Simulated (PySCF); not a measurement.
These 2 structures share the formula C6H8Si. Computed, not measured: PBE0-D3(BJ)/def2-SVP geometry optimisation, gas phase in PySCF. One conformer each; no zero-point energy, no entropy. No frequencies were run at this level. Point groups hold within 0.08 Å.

Problem. Rank from lowest to highest electronic energy at this level (kJ/mol).
A. `[SiH3]c1ccccc1` (phenylsilane)
B. `C1[SiH](C#C)CC=C1`

Solution. A (0.0), B (183.6).

As drawn, the lower has an aromatic ring, which the higher lacks; the higher has a C≡C bond and a C=C bond outside aromatic rings, which the lower lacks.

| SMILES | E (Eh) | E rel (kJ/mol) | dipole (D) | point group | A, B, C (MHz) |
| --- | --- | --- | --- | --- | --- |
| [SiH3]c1ccccc1 | -522.29014 | 0.0 | 0.93 | Cs | 5354, 1491, 1182 |
| C#C[SiH]1CC=CC1 | -522.22022 | 183.6 | 0.36 | Cs | 4343, 1496, 1331 |

Problem. How do the relative energies change in single points at PBE0/pcSseg-1 (no added dispersion term) on the same geometries?

Solution. 
```tsv
SMILES	PBE0-D3(BJ)/def2-SVP (kJ/mol)	PBE0/pcSseg-1 (kJ/mol)	shift
[SiH3]c1ccccc1	0.0	0.0	0.0
C#C[SiH]1CC=CC1	183.6	165.3	-18.3
```

Each column counts from its own lowest isomer. The order is unchanged; the largest shift is 18.3 kJ/mol.

Wall times with 15 atoms in the input: PBE0/pcSseg-1 NMR shielding (2 runs), 27 to 33 s each; PBE0-D3(BJ)/def2-SVP geometry optimisation (2 runs), 62 to 71 s each. They ran on one thread of Arm Neoverse V2 (where recorded). This isn't a like-for-like benchmark. Some hosts were shared with other jobs, which can slow a run.
